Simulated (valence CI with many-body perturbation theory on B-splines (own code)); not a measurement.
Db90+: electric-dipole lines

Method: valence CI with perturbative core correlation (CI+MBPT): five valence electrons over a frozen Dirac-Fock core [Ne], a basis of 11 s, 11 p, 10 d, 8 f, 5 g, 2 h functions for each j, with the one-electron correlation potential Σ1 (screened to all orders), the two-electron term Σ2, the three-electron term Σ3, Breit, model QED; selected single and double excitations, second order for the rest, scaled by the run's own slope (own B-spline code, finite nucleus).

The last digits are not significant, and no measured levels were compared; by estimate large intervals hold to a few tenths of a per cent, small ones and those within an open d or f shell to about a per cent. Among the levels kept, up to 3800 cm⁻¹ of a level comes from second order outside the variational space, and about a tenth of that is noise between levels of different J, which matters for small intervals.

Lines 101 to 150 of 572 in falling wavelength, among levels below 5483.6 eV, chosen from the strongest by gf and those to the six lowest levels. Wavelengths and rates use the calculated energies. Electric multipoles are in the length gauge, E1 and E2 with the static RPA response of the core. Weak lines are less certain than strong ones. Lines between different terms over intervals too small for the method are left out, as are lines whose strength nearly cancels. The highest levels of a list are the least certain.

Levels are named by their leading jj configuration (3d3/2^4 stands for four electrons in 3d with j = 3/2), which in mixed levels can hold well under half, so a name can repeat and another be missing. Letters in brackets count levels of one name in rising energy.

| λ vac (Å) | Upper | Lower | A (s⁻¹) | S (a.u.) with core polarisation | S without |
| --- | --- | --- | --- | --- | --- |
| 15.71 | (3s^2 3p1/2 3p3/2 3d5/2) J=5/2 [a] | (3s^2 3p1/2 3p3/2^2) J=3/2 | 4.70e+11 | 5.40e-03 | 5.44e-03 |
| 15.69 | (3s 3p1/2^2 3p3/2 3d5/2) J=5/2 | (3s 3p1/2^2 3p3/2^2) J=5/2 | 1.39e+12 | 1.60e-02 | 1.61e-02 |
| 15.69 | (3s^2 3p3/2 3d3/2 3d5/2) J=7/2 [b] | (3s^2 3p3/2^2 3d3/2) J=7/2 | 1.47e+12 | 2.25e-02 | 2.26e-02 |
| 15.68 | (3s 3p1/2 3p3/2^2 3d5/2) J=5/2 [a] | (3s 3p1/2 3p3/2^3) J=3/2 [a] | 3.99e+11 | 4.55e-03 | 4.59e-03 |
| 15.67 | (3s 3p1/2^2 3d3/2 3d5/2) J=1/2 | (3s 3p1/2^2 3p3/2 3d3/2) J=1/2 [b] | 1.32e+12 | 5.04e-03 | 5.08e-03 |
| 15.67 | (3s^2 3p1/2^2 3d5/2) J=5/2 | (3s^2 3p1/2^2 3p3/2) J=3/2 | 2.05e+12 | 2.34e-02 | 2.36e-02 |
| 15.66 | (3s^2 3p1/2 3d3/2 3d5/2) J=5/2 [a] | (3s^2 3p1/2 3p3/2 3d3/2) J=5/2 [a] | 5.52e+11 | 6.27e-03 | 6.33e-03 |
| 15.65 | (3s^2 3p1/2 3d3/2 3d5/2) J=3/2 [b] | (3s^2 3p1/2 3p3/2 3d3/2) J=3/2 [c] | 5.01e+11 | 3.79e-03 | 3.82e-03 |
| 15.65 | (3s^2 3p1/2 3p3/2 3d5/2) J=3/2 [b] | (3s^2 3p1/2 3p3/2^2) J=1/2 | 2.01e+12 | 1.52e-02 | 1.53e-02 |
| 15.62 | (3s^2 3p1/2 3d3/2 3d5/2) J=7/2 [a] | (3s^2 3p1/2 3p3/2 3d3/2) J=5/2 [a] | 1.68e+12 | 2.53e-02 | 2.55e-02 |
| 15.61 | (3s 3p1/2^2 3p3/2 3d5/2) J=3/2 [b] | (3s^2 3p1/2 3p3/2 3d3/2) J=1/2 [b] | 8.62e+11 | 6.48e-03 | 6.53e-03 |
| 15.61 | (3s^2 3p1/2 3d3/2 3d5/2) J=5/2 [b] | (3s^2 3p1/2 3p3/2 3d3/2) J=3/2 [b] | 1.76e+12 | 1.98e-02 | 1.99e-02 |
| 15.59 | (3s 3p1/2 3p3/2^2 3d5/2) J=1/2 [c] | (3s 3p1/2 3p3/2^3) J=1/2 | 1.39e+12 | 5.18e-03 | 5.23e-03 |
| 15.59 | (3s 3p1/2^2 3d3/2 3d5/2) J=7/2 [b] | (3s^2 3p1/2 3d3/2^2) J=5/2 | 7.30e+11 | 1.09e-02 | 1.10e-02 |
| 15.58 | (3s^2 3p1/2 3d3/2 3d5/2) J=9/2 | (3s^2 3p1/2 3p3/2 3d3/2) J=7/2 | 2.10e+12 | 3.92e-02 | 3.96e-02 |
| 15.58 | (3s^2 3p1/2 3p3/2 3d5/2) J=1/2 | (3s^2 3p1/2 3p3/2^2) J=1/2 | 2.48e+12 | 9.25e-03 | 9.32e-03 |
| 15.56 | (3s^2 3p1/2 3p3/2 3d5/2) J=5/2 [b] | (3s^2 3p1/2 3p3/2^2) J=5/2 | 6.98e+11 | 7.79e-03 | 7.86e-03 |
| 15.56 | (3s^2 3p1/2 3d3/2 3d5/2) J=3/2 [a] | (3s^2 3p1/2 3p3/2 3d3/2) J=3/2 [b] | 1.06e+12 | 7.87e-03 | 7.94e-03 |
| 15.56 | (3s 3p1/2^2 3d3/2 3d5/2) J=7/2 [a] | (3s 3p1/2^2 3p3/2 3d3/2) J=5/2 [a] | 1.63e+12 | 2.43e-02 | 2.45e-02 |
| 15.54 | (3s 3p1/2^2 3d5/2^2) J=7/2 | (3s 3p1/2^2 3p3/2 3d5/2) J=7/2 [b] | 8.87e+11 | 1.32e-02 | 1.33e-02 |
| 15.53 | (3s 3p1/2^2 3d5/2^2) J=5/2 | (3s 3p1/2^2 3p3/2 3d5/2) J=3/2 [a] | 4.37e+11 | 4.86e-03 | 4.89e-03 |
| 15.53 | (3s^2 3p3/2 3d3/2 3d5/2) J=3/2 [c] | (3s^2 3p3/2^2 3d3/2) J=3/2 [b] | 9.10e+11 | 6.73e-03 | 6.79e-03 |
| 15.52 | (3s^2 3p1/2 3d3/2 3d5/2) J=3/2 [a] | (3s^2 3p1/2 3p3/2 3d3/2) J=1/2 [b] | 4.73e+11 | 3.49e-03 | 3.52e-03 |
| 15.51 | (3s^2 3p3/2 3d3/2 3d5/2) J=1/2 [b] | (3s^2 3p3/2^2 3d3/2) J=3/2 [b] | 1.92e+12 | 7.08e-03 | 7.14e-03 |
| 15.51 | (3s 3p1/2^2 3p3/2 3d5/2) J=1/2 | (3s^2 3p1/2 3p3/2 3d3/2) J=1/2 [a] | 1.80e+12 | 6.65e-03 | 6.70e-03 |
| 15.51 | (3s 3p1/2^2 3d3/2 3d5/2) J=5/2 [a] | (3s 3p1/2^2 3p3/2 3d3/2) J=3/2 [a] | 1.65e+12 | 1.82e-02 | 1.84e-02 |
| 15.49 | (3s^2 3p1/2 3d3/2 3d5/2) J=3/2 [b] | (3s^2 3p1/2 3p3/2 3d3/2) J=1/2 [c] | 1.56e+12 | 1.14e-02 | 1.15e-02 |
| 15.49 | (3s 3p1/2^2 3p3/2 3d5/2) J=7/2 [a] | (3s 3p1/2^2 3p3/2^2) J=5/2 | 2.17e+12 | 3.18e-02 | 3.21e-02 |
| 15.47 | (3s 3p1/2 3p3/2^2 3d5/2) J=3/2 [a] | (3s 3p1/2 3p3/2^3) J=3/2 [a] | 1.90e+12 | 1.39e-02 | 1.40e-02 |
| 15.47 | (3s 3p1/2 3p3/2^2 3d5/2) J=3/2 [d] | (3s 3p1/2 3p3/2^3) J=3/2 [b] | 2.46e+12 | 1.80e-02 | 1.81e-02 |
| 15.46 | (3s 3p1/2^2 3d3/2 3d5/2) J=3/2 [b] | (3s 3p1/2^2 3p3/2 3d3/2) J=3/2 [b] | 1.03e+12 | 7.49e-03 | 7.55e-03 |
| 15.45 | (3s^2 3p3/2 3d3/2 3d5/2) J=3/2 [b] | (3s^2 3p3/2^2 3d3/2) J=1/2 | 5.33e+11 | 3.88e-03 | 3.92e-03 |
| 15.45 | (3s 3p1/2^2 3p3/2 3d5/2) J=3/2 [b] | (3s^2 3p1/2 3p3/2 3d3/2) J=1/2 [a] | 9.05e+11 | 6.59e-03 | 6.65e-03 |
| 15.44 | (3s 3p1/2 3p3/2^2 3d5/2) J=5/2 [d] | (3s 3p1/2 3p3/2^3) J=5/2 | 2.09e+12 | 2.28e-02 | 2.30e-02 |
| 15.44 | (3s^2 3p1/2 3d3/2 3d5/2) J=5/2 [a] | (3s^2 3p1/2 3p3/2 3d3/2) J=3/2 [a] | 2.04e+12 | 2.22e-02 | 2.24e-02 |
| 15.44 | (3s 3p1/2 3p3/2^2 3d5/2) J=5/2 [b] | (3s 3p1/2 3p3/2^3) J=3/2 [a] | 1.90e+12 | 2.07e-02 | 2.09e-02 |
| 15.43 | (3s^2 3p3/2 3d3/2 3d5/2) J=5/2 [d] | (3s^2 3p3/2^2 3d3/2) J=3/2 [b] | 1.89e+12 | 2.06e-02 | 2.08e-02 |
| 15.43 | (3s^2 3p1/2 3p3/2 3d5/2) J=7/2 [b] | (3s^2 3p1/2 3p3/2^2) J=5/2 | 3.48e+12 | 5.05e-02 | 5.10e-02 |
| 15.40 | (3s 3p1/2^2 3d3/2 3d5/2) J=9/2 | (3s 3p1/2^2 3p3/2 3d3/2) J=7/2 | 2.05e+12 | 3.70e-02 | 3.73e-02 |
| 15.40 | (3s^2 3p3/2^2 3d5/2) J=3/2 | (3s^2 3p3/2^3) J=3/2 | 3.40e+12 | 2.45e-02 | 2.47e-02 |
| 15.39 | (3s 3p1/2^2 3d5/2^2) J=5/2 | (3s 3p1/2^2 3p3/2 3d5/2) J=7/2 [a] | 4.05e+11 | 4.37e-03 | 4.41e-03 |
| 15.39 | (3s^2 3p1/2 3d3/2 3d5/2) J=1/2 | (3s^2 3p1/2 3p3/2 3d3/2) J=1/2 [b] | 1.69e+12 | 6.06e-03 | 6.11e-03 |
| 15.39 | (3s 3p1/2^2 3d3/2 3d5/2) J=3/2 [a] | (3s 3p1/2^2 3p3/2 3d3/2) J=1/2 [a] | 1.49e+12 | 1.07e-02 | 1.08e-02 |
| 15.38 | (3s^2 3p1/2 3d3/2 3d5/2) J=5/2 [b] | (3s^2 3p1/2 3p3/2 3d3/2) J=5/2 [a] | 4.37e+11 | 4.70e-03 | 4.74e-03 |
| 15.37 | (3s^2 3p1/2 3d5/2^2) J=1/2 | (3s^2 3p1/2 3p3/2 3d5/2) J=1/2 | 1.47e+12 | 5.26e-03 | 5.30e-03 |
| 15.36 | (3s^2 3p3/2 3d3/2 3d5/2) J=5/2 [c] | (3s^2 3p3/2^2 3d3/2) J=3/2 [a] | 2.67e+12 | 2.87e-02 | 2.90e-02 |
| 15.36 | (3s 3p1/2 3p3/2^2 3d5/2) J=7/2 [d] | (3s 3p1/2 3p3/2^3) J=5/2 | 7.33e+11 | 1.05e-02 | 1.06e-02 |
| 15.36 | (3s 3p1/2 3p3/2^2 3d5/2) J=3/2 [d] | (3s 3p1/2 3p3/2^3) J=1/2 | 6.46e+11 | 4.62e-03 | 4.66e-03 |
| 15.33 | (3s 3p1/2 3p3/2^2 3d5/2) J=5/2 [f] | (3s 3p1/2 3p3/2^3) J=3/2 [b] | 3.34e+12 | 3.56e-02 | 3.59e-02 |
| 15.32 | (3s^2 3p1/2 3d5/2^2) J=9/2 | (3s^2 3p1/2 3p3/2 3d5/2) J=9/2 | 1.11e+12 | 1.97e-02 | 1.98e-02 |

Cost: the run behind this took 2 min of wall time on one thread of Arm Neoverse V2. The host was shared, so the time is rough.
